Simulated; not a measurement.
Cu(THT)F (C₄H₈CuFS), relaxed as a singlet with RKS PBE-D4/def2-SVP, starting from the GFN2-xTB geometry. Force threshold 0.02 eV/Å.

The relaxation made no stability test and no search for a lower SCF solution.

Start:

```tsv
atom	x (Å)	y (Å)	z (Å)
Cu1	-1.494	0.518	-2.227
S2	-1.061	1.140	-0.171
C3	0.790	1.191	-0.142
C4	1.239	0.049	0.757
C5	0.242	-1.086	0.550
C6	-1.127	-0.460	0.741
H7	1.084	2.169	0.235
H8	1.146	1.071	-1.162
H9	2.255	-0.255	0.507
H10	1.218	0.365	1.801
H11	0.330	-1.483	-0.464
H12	0.399	-1.899	1.259
H13	-1.943	-1.058	0.346
H14	-1.316	-0.219	1.787
F15	-1.764	-0.042	-3.817
```

| step | energy (eV) | largest force component (eV/Å) | SCF passes |
| --- | --- | --- | --- |
| 1 | -62438.4063 | 1.460 | 22 |
| 2 | -62438.4906 | 0.823 | 23 |
| 3 | -62438.5098 | 0.115 | 23 |
| 4 | -62438.5106 | 0.042 | 23 |
| 5 | -62438.5109 | 0.030 | 23 |
| 6 | -62438.5110 | 0.010 | 23 |
| 7 | -62438.5114 | 0.017 | 22 |
| 8 | -62438.5116 | 0.015 | 22 |
| 9 | -62438.5116 | 0.005 | 23 |

Force components are those of the run's own axes.

End:

```xyz
15

Cu   -1.4365    0.4684   -2.2089
S    -1.0910    1.1477   -0.1991
C     0.7873    1.2329   -0.1193
C     1.2476    0.0328    0.7191
C     0.2191   -1.0917    0.5416
C    -1.1453   -0.4479    0.7621
H     1.0639    2.2094    0.3223
H     1.1519    1.1940   -1.1622
H     2.2680   -0.2819    0.4192
H     1.2965    0.3210    1.7906
H     0.2684   -1.5029   -0.4898
H     0.3893   -1.9283    1.2506
H    -2.0011   -1.0372    0.3842
H    -1.3202   -0.1910    1.8273
F    -1.6979   -0.1253   -3.8379
```

By distances, no bond broke or formed. The bond that changes most is Cu1–F15, from 1.71 to 1.75 Å (atoms count from 1).

The force fell under the threshold at step 6, but the optimiser went on. No frequencies were taken in this run, so the end may be a saddle point.

Run time 18 s (4 threads of Arm Neoverse V1 on a shared host).
